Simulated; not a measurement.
A set of 12 reactions (ligand exchange), with CCSD(T)/CBS values in kJ/mol:

```csv
reaction,ΔE
`C[SiH2]C` + `CCS` → `CCS[SiH2]C` + CH₄,-66.8
`[OH][AlH][S]BF` + `CNC` → `CN(C)BF` + `[OH][AlH][SH]`,-56.0
`C[CH](F)[AlH2]` + `O[SiH2]S` → `[AlH2][O][SiH2]S` + `CCF`,-199.8
`C=C[SiH2]N[SiH3]` + `[SiH3]P` → `[SiH3]P[SiH3]` + `C=C[SiH2]N`,28.7
`[Cl][SnH3]` + `OBO` → `OB[O][SnH3]` + HCl,58.4
`[SiH3]C[CH2][GeH3]` + `[SiH3][SiH2]S` → `[SiH3][SiH2][S][GeH3]` + `CC[SiH3]`,-68.3
`[CH3][Al]([OH])[AlH2]` + `CCCS` → `CCC[S][AlH2]` + `[CH3][AlH][OH]`,-119.3
`F[Si]O[SiH3]` + CH₃NH₂ → `CN[SiH3]` + `O[Si]F`,53.5
`F[Si](F)(Cl)[S][GeH2][Cl]` + CH₃SH → `CS[Si](F)(F)Cl` + `[SH][GeH2][Cl]`,0.6
`F/C=[C](/F)[GaH2]` + PH₃ → `[PH2][GaH2]` + `F/C=C/F`,-42.6
`Cl[B](Cl)[GeH3]` + `NB(O)F` → `NB(F)[O][GeH3]` + `ClBCl`,-40.8
`C[O][Mg][OH]` + HBr → `[OH][Mg][Br]` + CH₃OH,-92.5
```

Computed with an electronic-structure code on PBE0-D4/def2-TZVP structures; ΔE is electronic, products minus reactants. CCSD(T)/CBS is the MP2 limit (def2-TZVPP, def2-QZVPP) plus CCSD(T) − MP2 in def2-TZVPP, frozen cores. This one scheme is used for every species. Double bonds are as drawn, so ΔE can hold a change between cis and trans. Functionals use def2-TZVPP. B3LYP here is the variant with VWN-RPA as its local correlation; programs differ in this. def2 core potentials past Kr. For Br, Ga, Ge, Mg, Sn outer-core shells are correlated without core-valence functions, which leaves a few kJ/mol of doubt a bond. Scalar relativity is left out up to krypton. One conformer a species, not always the lowest. Close contacts that the SMILES don't draw, and that count in the energies: F···Al 2.04 Å in `[OH][AlH][S]BF`.

Task: Give the mean, mean absolute and largest difference (level minus CCSD(T)/CBS, kJ/mol) for: PBE-D4, r2SCAN-D4, B3LYP-D4, B2PLYP, PBE, r2SCAN, PBE0, B3LYP, HF/def2-TZVPP, MP2/def2-TZVPP, SCS-MP2/def2-TZVPP, CCSD/def2-TZVPP, CCSD(T)/def2-TZVPP, MP2/CBS(def2). (An estimate is asked.)

Result: Computed: 
```csv
level,mean,mean absolute,largest
PBE-D4,1.0,7.0,18.1
r2SCAN-D4,-1.5,3.0,-6.6
B3LYP-D4,-1.1,2.6,-10.1
B2PLYP,-1.2,3.4,-9.6
PBE,1.6,7.6,18.7
r2SCAN,-1.3,3.0,-6.5
PBE0,0.1,7.1,13.1
B3LYP,-0.3,4.5,-11.6
HF/def2-TZVPP,-4.3,13.4,-30.1
MP2/def2-TZVPP,-1.9,3.0,-9.5
SCS-MP2/def2-TZVPP,-1.4,4.3,-14.8
CCSD/def2-TZVPP,-0.2,3.7,-8.8
CCSD(T)/def2-TZVPP,-0.2,2.3,-6.3
MP2/CBS(def2),-1.8,3.1,-13.1
```

The largest T1 diagnostic in the set is 0.015, for `O[Si]F` (customary mark 0.02).

CCSD(T)/CBS is a level of theory with its own doubt, and the functionals carry their triple-zeta basis error, so these figures describe this set and don't rank the functionals.

Wall-clock times of runs on species here (2 to 15 atoms): PBE-D4/def2-TZVPP single point (48 runs), 0.25 to 6 s each on 2 to 4 threads, plus one NVIDIA H100 GPU for 3 of the runs; r2SCAN-D4/def2-TZVPP single point (48 runs), 0.6 to 12 s each on 2 to 4 threads, plus one NVIDIA H100 GPU for 3 of the runs; PBE0-D4/def2-TZVP relaxation (48 runs), 0.65 s to 3.6 min each on 2 to 4 threads, plus one NVIDIA H100 GPU for 3 of the runs; PBE0-D4/def2-TZVP vibrational analysis (39 runs), 1.5 s to 5.3 min each on 2 to 4 threads. They ran on various AMD EPYC, Arm Neoverse and Intel Xeon processors (where recorded). Some hosts and some GPUs were shared, and the program was a development build.
